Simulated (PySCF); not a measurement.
Compound: C3H9SSi (doublet state).
Numbering: `[CH3:1][C:2]([CH3:3])[S:4][SiH3:5]` (hydrogens: H6, H7, H8 on C1; H9, H10, H11 on C3; H12, H13, H14 on Si5)

Geometry (GFN2-xTB, Å), atoms numbered from 1 in this order:
```
atom  x, y, z in Å
C1    -1.9061   -1.0054    0.1099
C2    -0.6199   -0.2663    0.2066
C3    -0.6144    1.1338    0.7053
S4     0.7007   -0.8663   -0.7403
Si5    2.4872   -0.0825    0.1819
H6    -2.3928   -1.0447    1.0868
H7    -2.6033   -0.5180   -0.5808
H8    -1.7351   -2.0196   -0.2418
H9    -1.4770    1.2978    1.3487
H10    0.2930    1.3513    1.2736
H11   -0.6629    1.8584   -0.1154
H12    3.5155   -0.8240   -0.5252
H13    2.4473   -0.3688    1.6111
H14    2.5673    1.3538   -0.0625
```

The hyperfine couplings belong to this conformer and change with its torsions.

Method: PySCF 2.14.0, UKS B3LYP, pcH-1 on C H S Si, non-relativistic, mean-field spin-orbit, GIAO. Geometry: GFN2-xTB, one conformer, isolated molecule. The geometry wasn't refined by DFT: couplings that depend on bond lengths, twists or pyramidal angles can differ widely from those at the functional's own minimum. Stability of the SCF solution: not tested.

(1) The isotropic 13C couplings are +123.5, -29.6, -22.4 MHz. Assign them to C1; C2; C3.

(2) Match the computed a_iso(1H) values +62.4, +58.1, +4.3 MHz (means over equivalent nuclei) with the sites H6/H7/H8; H9/H10/H11; H12/H13/H14.

Results:

(1) 
```json
{"site": "C1", "a_iso (MHz)": "-29.6", "ρ(0) (bohr⁻³)": "-0.0263", "position": "1 bond from C2", "distance from C2 (Å)": "1.49", "spin population": "-0.07", "largest |T| (MHz)": "2.2"}
{"site": "C2", "a_iso (MHz)": "+123.5", "ρ(0) (bohr⁻³)": "+0.1096", "position": "largest spin population", "distance from C2 (Å)": "0.00", "spin population": "+0.85", "largest |T| (MHz)": "150.0"}
{"site": "C3", "a_iso (MHz)": "-22.4", "ρ(0) (bohr⁻³)": "-0.0200", "position": "1 bond from C2", "distance from C2 (Å)": "1.49", "spin population": "-0.07", "largest |T| (MHz)": "3.1"}
```

(2) 
```
       site  a_iso (MHz)  ρ(0) (bohr⁻³)            position  distance from C2 (Å)  bound to  spin population there  largest |T| (MHz)
   H6/H7/H8        +62.4        +0.0140  β, 2 bonds from C2                  2.13        C1                  -0.07                8.2
 H9/H10/H11        +58.1        +0.0130  β, 2 bonds from C2                  2.14        C3                  -0.07                8.2
H12/H13/H14         +4.3        +0.0010  γ, 3 bonds from C2                  3.73       Si5                  +0.03                3.1
```

ρ(0) is the spin density at the nucleus and T the dipolar tensor; a_iso includes a spin–orbit part; entries for several nuclei are means. Largest spin populations (Mulliken): C2 (+0.85), S4 (+0.09), C1 (-0.07) and C3 (-0.07). C2 is the only atom above +0.15. The positive populations add up to 1.14 and the negative ones to -0.14, together 2S = 1. The angles at C2 add up to 356.9°, so it is nearly planar.

Examples of negative spin density at the nucleus (bohr⁻³): C1 (-0.0263) and C3 (-0.0200).

Means are taken over nuclei equivalent by connectivity, which assumes that they swap fast. C1 and C3, with what hangs on them, aren't averaged: C2 is flat or nearly so (angle sum 357°), and its turn about the short C2–S4 bond (1.73 Å) is taken as slow. The three 1H nuclei of mean +62.4 MHz run from 6.4 to 111.5 MHz in the frozen geometry. The three 1H nuclei of mean +58.1 MHz run from 7.4 to 111.6 MHz in the frozen geometry.

The PySCF run behind this (14 atoms in its input) took 48 s on one thread of Arm Neoverse V1, with a peak memory of 0.88 GiB. The host was shared with other jobs.
